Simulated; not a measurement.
All-electron atom: Lr III in [Xe] 4f14 5d10 5f14 6s1 6p6 7s1 6d1 (not the ground configuration). Calculated with a radial shooting solver on a logarithmic mesh with Libxc functionals: Dirac Kohn-Sham, revPBE, spin-unpolarised, spherical densities, point nucleus; open shells fill j = l - 1/2 first.

Normalised radial functions P(r) = r R(r) (large component), r in bohr:

r           6d5/2
0.001986   0.0001
0.002312   0.0001
0.002713   0.0001
0.003158   0.0002
0.003706   0.0003
0.004349   0.0005
0.005063   0.0007
0.005942   0.0011
0.006917   0.0016
0.008117   0.0025
0.00945    0.0036
0.01109    0.0055
0.01291    0.0080
0.01515    0.0119
0.01764    0.0170
0.0207     0.0244
0.02409    0.0338
0.02827    0.0468
0.03318    0.0630
0.03863    0.0814
0.04533    0.1029
0.05277    0.1233
0.06193    0.1412
0.07209    0.1500
0.0846     0.1447
0.09849    0.1203
0.1156     0.0710
0.1346     0.0035
0.1579    -0.0795
0.1853    -0.1561
0.2157    -0.2008
0.2531    -0.1966
0.2947    -0.1336
0.3458    -0.0133
0.4026     0.1250
0.4725     0.2519
0.55       0.3128
0.6455     0.2850
0.7514     0.1701
0.8818    -0.0193
1.027     -0.2269
1.205     -0.4336
1.414     -0.5952
1.646     -0.6887
1.931     -0.7180
2.248     -0.6857
2.639     -0.6020
3.072     -0.4918
3.605     -0.3631
4.196     -0.2479
4.924     -0.1485
5.733     -0.0803
6.728     -0.0356
7.832     -0.0136
9.191     -0.0040

6d5/2 (empty): eigenvalue -16.416 eV, 3 radial nodes at r = 0.136, 0.351, 0.869 bohr, <r> = 2.36 bohr, 90 % of the charge inside 3.58 bohr.

Cost: the calculation behind this took 0.19 s of wall time on one thread (processor not recorded).
